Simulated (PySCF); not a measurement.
**Core-level binding energies of Cu(CO)Br**

Species: Cu(CO)Br, CBrCuO (singlet state).
Cartesian coordinates in Å at the PBE0-D3(BJ)/def2-SVP level; atoms count from 1:
```
atom  x, y, z in Å
Cu1   -0.0082    0.0071   -0.6395
C2     0.0017   -0.0007    1.1811
O3     0.0142   -0.0121    2.3104
Br4   -0.0077    0.0056   -2.8520
```

Computed, not measured: PySCF 2.14.0, delta-SCF UKS SCAN, pcX-2 on the ionised atom (unc-x2c-TZVPall on a metal), pcseg-1 elsewhere, spin-free X2C. Each binding energy is the total energy of the core-ionised species, with the hole localised on one atom, minus that of the ground state; both are solved self-consistently, so orbital relaxation is included.

Question: List the computed XPS lines with their assignment.

Answer: 
```csv
atom(s),environment,level,binding energy (eV),2p1/2 (eV),count
Cu1,copper bonded to Br and C,Cu 2p3/2,940.03,960.68,1
```

Question: Which photon energy gives electrons from Cu 2p3/2 of Cu1 a kinetic energy of 200 eV, and what is their de Broglie wavelength?

Answer: hν = 940.03 + 200 = 1140.03 eV, recoil neglected; λ = 12.264 Å/√(E/eV) = 0.87 Å.

Question: What is the longest wavelength that can ionise Cu 2p3/2 of Cu1 vertically?

Answer: λ = hc/E = 12398.42 eV Å / 940.03 eV = 13.189 Å.

Not every level is listed. Spin–orbit and ligand-field terms were added within each 2p shell after the spin-free SCF. 2p1/2 minus 2p3/2 (ligand field included): Cu 20.65 eV. Satellites of the metal's 2p lines aren't described. No level of bromine, carbon or oxygen is listed. Isolated species at its PBE0-D3(BJ)/def2-SVP geometry, gas phase. Metal 2p energies of this one-determinant scheme are less reliable than its 1s energies.

On one thread of an Arm Neoverse V1, on a shared host, this took 11 s of wall time.
